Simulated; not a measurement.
All-electron atom: Fm XLIV in [Kr] 4d10 4f11. All-electron calculation, Dirac Kohn-Sham, PBE, spin-unpolarised, spherical densities, finite nucleus; open shells fill j = l - 1/2 first; Fermi nuclear charge, rms radius 5.89 fm (estimated from 0.836 A^(1/3) + 0.57 fm). Program: a radial shooting solver on a logarithmic mesh with Libxc functionals.

Normalised radial functions P(r) = r R(r) (large component), r in bohr:

```
   r/bohr * 4f7/2 (the largest magnitude, 1.98, reaches the edge; | marks zero)
0.0009499 *
 0.001227 *
 0.001585 *
 0.002048 *
 0.002645 *
 0.003417 *
 0.004378 *
 0.005656 *
 0.007306 *
 0.009437 *
  0.01219 *
  0.01575 *
  0.02034 *
  0.02628 |*
  0.03394 |*
  0.04384 |  *
  0.05664 |    *
  0.07316 |         *
   0.0945 |                  *
   0.1221 |                             *
   0.1577 |                                          *
   0.2037 |                                                    *
    0.261 |                                                      *
   0.3372 |                                             *
   0.4356 |                             *
   0.5626 |             *
   0.7268 |   *
   0.9388 |*
    1.213 *
    1.567 *
```

4f7/2: eigenvalue -2097.2 eV, 0 radial nodes, <r> = 0.285 bohr, 90 % of the charge inside 0.429 bohr.

Cost: the run behind this took 0.13 s on one thread (processor not recorded).
